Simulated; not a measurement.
Results at the PBE0-D4/def2-TZVP geometry: LUMO energy (PBE0/def2-TZVPP) -0.13 eV; size of the dipole moment (PBE/def2-TZVPP) 1.94 D; size of the dipole moment (B3LYP/def2-TZVPP) 1.97 D.

Each molecule was computed in one conformer, which needn't be the lowest.

Problem. Which molecule gave them?
A. `F[SiH2]S[SiH](F)F`
B. `N[Si@@H](Cl)[Si@@H](N)Cl`
C. `CO[Si](F)(F)S[Si](Cl)(Cl)OC`
D. `[OH][GeH2][CH2][GeH2][OH]`

Solution. C. The others give `[OH][GeH2][CH2][GeH2][OH]`: -0.06, 3.08, 3.28; `F[SiH2]S[SiH](F)F`: -0.24, 1.08, 1.19; `N[Si@@H](Cl)[Si@@H](N)Cl`: -0.28, 0.48, 0.59.

B3LYP here is the variant with VWN-RPA as its local correlation; programs differ in this.

Wall-clock time of a run on species here: PBE0-D4/def2-TZVP vibrational analysis, 2.4 min. It ran on 4 threads (processor not recorded). Development build of the program.
